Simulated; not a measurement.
Reactions of `C=C[O][AlH2]`.

Calculated with an electronic-structure code (gas phase, PBE0-D4/def2-TZVP geometries, no zero-point term in ΔE). CBS: MP2 limit from def2 TZ/QZ plus the TZ coupled-cluster correction, frozen cores. This one scheme is used for every species, atoms too. DFT in def2-TZVPP. No spin–orbit coupling; open shells (•) take unrestricted orbitals. Spin–orbit coupling would lower the free atoms: a little for Al, C, O. def2 core potentials past Kr. Bonds to Sn, Ti are less sure, by a few kJ/mol each and by 10 to 20 or more in all where they break to atoms, as the def2 sets lack core-valence functions. Scalar relativity is left out up to krypton. One conformer a species, not always the lowest.

```
                                                                                 reaction  CCSD(T)/CBS(def2) (kJ/mol)
                                                  `C=C[O][AlH2]` → Al• + 2 C• + 5 H• + O•                        3352
                                                       `C=C[O][AlH2]` → `O/C=[CH]\[AlH2]`                         111
                                                       `C=C[O][AlH2]` → `C[CH]1[O][AlH]1`                          99
`C=C[O][AlH2]` + `[OH][Ti]([Cl])([Cl])[Cl]` → `C=C[O][Ti]([Cl])([Cl])[Cl]` + `[OH][AlH2]`                           ?
                                                        `C=C[O][AlH2]` → `C=[C](O)[AlH2]`                           ?
                        `C=C[O][AlH2]` + `[Cl][SnH3]` → `C=[CH][SnH2][Cl]` + `[OH][AlH2]`                         -57
```

Q: Fill in the missing values. (Best estimate.)

A: The calculation gave: `C=C[O][AlH2]` + `[OH][Ti]([Cl])([Cl])[Cl]` → `C=C[O][Ti]([Cl])([Cl])[Cl]` + `[OH][AlH2]`: -21.1 kJ/mol; `C=C[O][AlH2]` → `C=[C](O)[AlH2]`: +136.2 kJ/mol.

Largest T1 diagnostic: 0.024, for `[OH][Ti]([Cl])([Cl])[Cl]`.

Wall-clock times of runs on species here (5 to 10 atoms): PBE0-D4/def2-TZVPP single point (9 runs), 0.7 to 3.4 s each on 2 to 4 threads, plus one NVIDIA H100 GPU for one of the runs; PBE0-D4/def2-TZVP vibrational analysis (8 runs), 15 s to 2.1 min each on 2 to 4 threads. They ran on various AMD EPYC, Arm Neoverse and Intel Xeon processors (where recorded). Some hosts and some GPUs were shared with other jobs. The program was a development build.
